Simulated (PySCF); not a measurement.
Level of theory: PySCF with PBE-D3(BJ)/def2-TZVP // r2SCAN-D4/def2-SVP. Isolated molecules, 0 K electronic values unless said otherwise. One relaxed conformer stands for a flexible species; it need not be the lowest. 

Reference species (SMILES): `C[CH2][Sn]([NH2])([NH2])[NH2]` (neutral, multiplicity 1).

| Quantity | Value |
|---|---|
| LUMO | -1.06 eV |
| HOMO | -5.56 eV |
| HOMO–LUMO gap | 4.50 eV |

Changed species: `C[CH2][Sn]([CH2]C)([CH2]C)[CH2]C` (4 of 4 NH2 replaced by C2H5; the reference has 1 of 4 NH2 replaced by C2H5).

Problem. Give the shifts of the LUMO, HOMO and HOMO–LUMO gap.

Solution. the LUMO increases by 0.83 eV, to -0.23 eV; the HOMO decreases by 0.31 eV, to -5.87 eV; the HOMO–LUMO gap rises by 1.14 eV, to 5.64 eV.
